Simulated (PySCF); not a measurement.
Structure problem from calculated spectra and properties.

Formula: C7H10N2Si.

| Item | Value |
| --- | --- |
| Rotational structure | rotational constants A, B, C: 3.835, 0.363, 0.347 GHz [GFN2-xTB] |
| Dipole | 4.19 D [PBE0/pcSseg-1] |
| 13C NMR | chemical shifts (computed TMS as zero) by class: 157.4 (1 C), 119.6 (1 C), 81.5 (1 C), 79.4 (1 C), 31.7 (1 C), 5.2 (1 C), 4.9 (1 C) ppm [GIAO PBE0/pcSseg-1] |
| NMR, other nuclei | isotropic shieldings of nuclei other than C and H, by class: -154 (1 N), -35 (1 N), 397 (1 Si) ppm [GIAO PBE0/pcSseg-1] |
| 1H NMR | chemical shifts (computed TMS as zero) by class: 5.18 (2 H), 2.29 (3 H), 2.09 (2 H), 1.97 (3 H) ppm [GIAO PBE0/pcSseg-1] |

Electronic properties: PySCF, gas phase, density fitting. Levels stand in brackets. One conformer (not necessarily the lowest) at the GFN2-xTB geometry, without solvent, vibrations or thermal averaging. GFN2-xTB frequencies show an imaginary mode (20i cm⁻¹), so this geometry is no minimum at that level. Each NMR value is the plain mean over a class of atoms that symmetry, rotation or inversion makes alike.

Q: What is the compound? Reason from the data.

A: Numbering: `[CH3:1][C:2]#[C:3][CH2:4][SiH2:5]/[N:6]=[C:7](\[CH3:8])[C:9]#[N:10]`. Its formula, C7H10N2Si, gives 5 degrees of unsaturation: 0 rings and 5 π bonds in the structure found. 7 carbons fall into 7 classes; from least to most shielded: C=N carbon [C7] (157.4 ppm), nitrile carbon [C9] (119.6 ppm), alkyne carbon [C2] (81.5 ppm), alkyne carbon [C3] (79.4 ppm), methyl carbon [C8] (31.7 ppm), sp3 carbon bound to silicon [C4] (5.2 ppm), propargylic carbon [C1] (4.9 ppm). Hydrogen classes from least to most shielded: 2 H on an SiH2 silicon, Si5 (5.18 ppm), 3 H on a methyl carbon, C8 (2.29 ppm), 2 H on an sp3 carbon bound to silicon, C4 (2.09 ppm, a mean of values up to 0.5 ppm apart in this geometry), 3 H on a propargylic carbon, C1 (1.97 ppm). The other shieldings belong to: -154 ppm, C=N nitrogen [N6]; -35 ppm, nitrile nitrogen [N10]; 397 ppm, SiH2 silicon [Si5]. The optimised geometry has point group C1 and is an asymmetric top. Structure: `CC#CC[SiH2]/N=C(\C)C#N`. Computed isomers that give other values at the same levels: `C#CC[Si@@H]1C[C@H](C#N)CN1` (13C chemical shifts (computed TMS as zero) by class: 129.1 (1 C), 84.8 (1 C), 73.3 (1 C), 53.5 (1 C), 28.0 (1 C), 17.1 (1 C), 8.6 (1 C) ppm); `[H]/N=C\C[SiH2]c1cccnc1` (13C chemical shifts (computed TMS as zero) by class: 174.0 (1 C), 161.0 (1 C), 157.8 (1 C), 149.5 (1 C), 131.2 (1 C), 127.6 (1 C), 32.6 (1 C) ppm); `C=CCN([SiH3])C1=C[C@H]1C#N` (13C chemical shifts (computed TMS as zero) by class: 139.1 (1 C), 127.9 (1 C), 126.4 (1 C), 120.7 (1 C), 67.8 (1 C), 56.4 (1 C), 7.7 (1 C) ppm). The assignments are read from this structure; whether some other isomer fits the data as well wasn't checked.

Shape of the structure used: `[CH3:1][C:2]#[C:3][CH2:4][SiH2:5]/[N:6]=[C:7](\[CH3:8])[C:9]#[N:10]`: C3–C4–Si5–N6 173°, C4–Si5–N6–C7 117°.

Timing: 4 timed runs behind this (PBE0/pcSseg-1 NMR shielding; inputs of 20 atoms) took 51 s to 3.1 min of wall time each, on one thread of various Arm Neoverse and Intel Xeon processors. The hosts were shared, so the times are rough.
